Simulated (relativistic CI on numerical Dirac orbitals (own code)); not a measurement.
## Ac³⁺: O4,5 absorption edge

Computed with this model: Dirac-Coulomb-Breit CI, orbitals from a KLI potential per configuration, model QED (radiative potential, 1s self-energy scaled to tabulated hydrogen-like ionisation energies), valence Slater integrals scaled by 0.8, multiplet model of core-to-valence dipole absorption; configurations [Xe] 4f14 5d10 6s2 6p6 → [Xe] 4f14 5d9 5f 6s2 6p6; 300 K; Lorentzian 1 eV and Gaussian 0.3 eV FWHM. Energies are those of the free ion, without screening or charge transfer. The branching ratio is the share of the lower-energy edge in the whole absorption, uncertain by about 0.02 where the edges overlap. S is read from ⟨S²⟩ = S(S + 1).

free ion: ground-state S = 0.00, centroid 96.91 eV. Peaks (eV, height): 84.5 (6), 97.8 (100).

Strongest unbroadened transitions for free ion:

```tsv
Energy (eV)	Relative strength
80.19	0.1
84.51	5.8
97.65	100.0
```
